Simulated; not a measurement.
Results of a calculation; reference values are marked as such.
Ionisation ladder of tantalum, from Ta XXIII to Ta XLIV. Each ion is in the ground configuration listed by NIST, and IE = E(next ion) - E(this ion). Code: a radial shooting solver on a logarithmic mesh with Libxc functionals. Model: scalar-relativistic Kohn-Sham, LDA (Slater exchange, VWN5 correlation), spin-polarised, spherical densities, finite nucleus; open shells are filled with parallel spins first (spin-orbit coupling, left out, can overturn this in heavy ions); Fermi nuclear charge, rms radius 5.3507 fm.

species         configuration  E (hartree)  IE, Delta-SCF (eV)  IE, NIST (eV)    kind  error (eV)
Ta XXIII        [Kr] 4d10 4f5  -15395.2817              635.25            660  theory       -24.8
Ta XXIV         [Kr] 4d10 4f4  -15371.9368              680.65            700  theory       -19.4
Ta XXV          [Kr] 4d10 4f3  -15346.9235              727.13            750  theory       -22.9
Ta XXVI         [Kr] 4d10 4f2  -15320.2020              774.65            790  theory       -15.3
Ta XXVII        [Kr] 4d10 4f1  -15291.7340              823.20            832  theory        -8.8
Ta XXVIII           [Kr] 4d10  -15261.4820              1070.8           1064  theory        +6.8
Ta XXIX              [Kr] 4d9  -15222.1308              1118.8           1110  theory        +8.8
Ta XXX               [Kr] 4d8  -15181.0151              1167.3           1160  theory        +7.3
Ta XXXI              [Kr] 4d7  -15138.1171              1216.2           1211  theory        +5.2
Ta XXXII             [Kr] 4d6  -15093.4208              1265.6           1262  theory        +3.6
Ta XXXIII            [Kr] 4d5  -15046.9121              1327.5           1313  theory       +14.5
Ta XXXIV             [Kr] 4d4  -14998.1289              1378.8           1382  theory        -3.2
Ta XXXV              [Kr] 4d3  -14947.4605              1430.5           1434  theory        -3.5
Ta XXXVI             [Kr] 4d2  -14894.8902              1482.7           1490  theory        -7.3
Ta XXXVII            [Kr] 4d1  -14840.4023              1535.2           1542  theory        -6.8
Ta XXXVIII               [Kr]  -14783.9836              1775.9           1748  theory       +27.9
Ta XXXIX    [Ar] 3d10 4s2 4p5  -14718.7190              1828.4           1799  theory       +29.4
Ta XL       [Ar] 3d10 4s2 4p4  -14651.5283              1880.3           1857  theory       +23.3
Ta XLI      [Ar] 3d10 4s2 4p3  -14582.4288              1945.8           1910  theory       +35.8
Ta XLII     [Ar] 3d10 4s2 4p2  -14510.9215              1999.6           2053  theory       -53.4
Ta XLIII    [Ar] 3d10 4s2 4p1  -14437.4378              2052.8           2113  theory       -60.2
Ta XLIV         [Ar] 3d10 4s2  -14361.9978              2266.4           2254  theory       +12.4

Reference values: NIST Atomic Spectra Database (exp. = measured, semi-emp. = semi-empirical, theory = theoretical value adopted there). The ionisation energy per charge of the ion left behind rises most, in proportion, at Ta XXVIII ([Kr] 4d10), from 30.489 to 38.243 eV. Open shells are spherical and high-spin; term and fine-structure splittings are not resolved. Spin-orbit splitting is averaged out at the scalar-relativistic level.

Time and hardware: 23 timed runs behind this took 0.14 to 0.19 s of wall time each (median 0.16 s), on one thread (processor not recorded).
